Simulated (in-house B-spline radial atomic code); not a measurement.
## RPA and G0W0 on PBE0: Fl8+

Configuration [Rn] 5f14 6d5 7s1, highest spin, mean-field start PBE0. Computed with a B-spline radial code for spherical atoms: all electrons, scalar-relativistic (spin-free one-electron X2C), finite nucleus, each spin shell either full or empty, empty states to l = 9 with an (l + 1/2)⁻⁴ tail; G0W0 by contour deformation at full frequency.

The configuration is carried over from the isoelectronic series.

Without the two-electron picture change, the correlation of inner shells comes somewhat too large for so heavy an element.

Command:
```bash
python run_gw.py task.json out
```
Settings (radii: box in bohr, nucleus in fm):
```
Z                        114
electrons                106
configuration            [Rn] 5f14 6d5 7s1
hamiltonian              x2c
method                   pbe0
lmax                     9
rms_radius               6.10357
spin_polarised           True
box_radius               7.7
intervals                65
ion_configuration        [Rn] 5f14 6d5
```

Cost of the run: 35 s on 1 thread of Arm Neoverse N1, with other jobs on the host.

Energies (hartree):

| term | value |
| --- | --- |
| mean-field total | -49346.03493 |
| Hartree-Fock functional on these orbitals | -49330.45103 |
| direct second order | -11.668 |
| second-order exchange | 2.8237 |
| SOSEX correction | 2.702 |

**Question.** What is the RPA correlation energy, and what remains with SOSEX?

**Answer.** RPA gives -10.456 hartree (-2.68 eV per electron); RPA + SOSEX gives -7.7545, and the second-order doubles -8.8442 hartree (no singles). RPA lacks exchange-type terms and so overcorrelates at short range.

Quasi-particle levels (eV):

```csv
level,occupied,mean field,Σx - vxc,Σc,QP weight,G0W0
7s up,yes,-108.30,-3.43,?,?,?
6d up,yes,-122.70,-6.06,-0.65,0.972,-129.41
6p down,yes,-187.87,-7.18,-0.75,0.965,-195.80
6d down,no,-112.88,8.30,-3.41,0.972,-108.00
```

G0W0 = mean field + (Σx - vxc) + Σc, with Σc (partial-wave tail included) taken at the quasi-particle energy. Only the outer levels were computed. Levels of low weight are left out.

**Question.** Where does G0W0 put 7s up?

**Answer.** At -113.61 eV, with Σc = -1.88 eV and a quasi-particle weight of 0.979.

**Question.** What does it cost to remove one electron (to [Rn] 5f14 6d5) by differences of total energies, each species on its own start (correlation terms add to the Hartree-Fock functional)?

**Answer.** PBE0 112.84 eV, Hartree-Fock functional 111.41 eV, + RPA 113.38 eV, + RPA + SOSEX 112.84 eV, + second order 113.92 eV.
